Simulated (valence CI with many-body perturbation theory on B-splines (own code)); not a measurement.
Values are calculated unless marked as measured or tabulated.
**A CI+MBPT run for Lv LIV**

Level of theory: relativistic CI+MBPT: three valence electrons over a frozen Dirac-Fock core [Kr] 4d10 4f14, a basis of 11 s, 11 p, 9 d, 7 f, 5 g, 2 h, 1 i functions for each j, with the one-electron correlation potential Σ1 (screened to all orders), the two-electron term Σ2, the three-electron term Σ3, Breit, model QED; selected single and double excitations, second order for the rest (own B-spline code, finite nucleus).

Command, and the settings that its task file holds:

```sh
python run_cv.py task.json out
```

```
atom Lv  Z=116  mass_number=293  rms_radius_fm=6.1226
core [Kr] 4d10 4f14
valence 5s2 5p1
avg = 1
basis = L
breit = 1
cap = 40000
capref = 1200
cscale = 1
de = 0.0
dress = 0
eps = 2e-08
h = 0.27
hh = 1
l2 = 3
lcore = 6
maxit = 60
n2 = 5
natural = 1
nlev = 60
nno = [7, 7, 6, 5, 4, 2, 1]
nroot = 26
nsp = [4, 4, 3, 2, 1, 0, 0]
pt2 = 1
qed = 1
rpa = 1
s1 = 1
s2 = 1
s3 = 1
screen = 1
tol = 2e-05
```

It took 90 s on 1 thread of Arm Neoverse V1 (shared host).

Log. The first blocks belong to the next ion, which gives the ionisation energy. Fields: 2J, parity (1 odd), roots, reference size, generating configurations, candidates as configurations/state functions, variational space P, stored matrix elements, Davidson steps; e2 is the range of second-order energies in hartree. The first line gives the box (bohr), its intervals, the orbitals and the steps of their self-consistent field. Window is the range of levels sought, series limit the energy at which the first omitted orbital would enter, core excitation an estimate of the first excitation out of the core, left out the lowest levels not solved, and shifts from estimates the range by which levels moved from their first estimate, all in cm⁻¹.

```
rmax 3.5 intervals 57 orbitals 81 references ['5s2 5p', '5s2 5d', '5s 5p2', '5s2 5f', '5s 5p 5d'] scf 2 t 1.9
2J=0 par=0 roots 2 ref 18 generators 2 cand 364/364 P 338/338 nnz 0 it 0
2J=0 par=0 roots 2 ref 18 generators 2 cand 44/44 P 369/369 nnz 0 it 0
   second order: generators 4 cand 13/13 e2 -0.00000 -0.00000
reference levels 683, estimated 10, window 3401179 1/cm; series limit 12667892, core excitation 4251474
2J=1 par=1 roots 1 ref 47 generators 1 cand 1019/1306 P 905/1320 nnz 0 it 3
2J=1 par=1 roots 1 ref 47 generators 3 cand 3160/4683 P 1136/1680 nnz 0 it 4
   second order: generators 4 cand 2929/4323 e2 -0.00001 -0.00001
2J=1 par=0 roots 2 ref 48 generators 2 cand 1634/2406 P 1710/2496 nnz 0 it 4
2J=1 par=0 roots 2 ref 48 generators 5 cand 3613/5540 P 2189/3215 nnz 1.9e+06 it 5
   second order: generators 9 cand 4248/6678 e2 -0.00001 -0.00000
2J=3 par=1 roots 2 ref 77 generators 4 cand 5589/11998 P 1657/3071 nnz 1.8e+06 it 3
2J=3 par=1 roots 2 ref 77 generators 5 cand 5011/10916 P 2273/4288 nnz 3.1e+06 it 4
   second order: generators 9 cand 4395/9699 e2 -0.00002 -0.00001
2J=3 par=0 roots 1 ref 79 generators 2 cand 3889/7720 P 1711/3359 nnz 1.9e+06 it 3
2J=3 par=0 roots 1 ref 79 generators 3 cand 3516/6940 P 2267/4538 nnz 3.5e+06 it 4
   second order: generators 6 cand 4412/9423 e2 -0.00001 -0.00001
left out: unestimated 5192783, estimated 3775384, shifts from estimates 0 to 4
operators 7.9
```

The Davidson iterations converged.

No measured spectrum was set against this ion. As an estimate, large intervals hold to a few tenths of a per cent, small ones and those within an open d or f shell to about a per cent. The list stops below the first excitations out of the core. The start configuration was taken from a lighter ion of the sequence.

- Valence energy: -315.8666 hartree
- Ionisation energy: 2730.9 eV
- Reference configurations for the orbitals: 5s2 5p, 5s2 5d, 5s 5p2, 5s2 5f, 5s 5p 5d
- Radial orbitals: 81
- Box radius: 3.49 bohr
- Largest variational space: 4538
- Lowest levels: (5s^2 5p1/2) J=1/2 0, (5s 5p1/2^2) J=1/2 984650, (5s^2 5p3/2) J=3/2 2831400 cm⁻¹

Levels are named by their leading jj configuration (3d3/2^4 stands for four electrons in 3d with j = 3/2), which in mixed levels can hold well under half, so a name can repeat and another be missing.
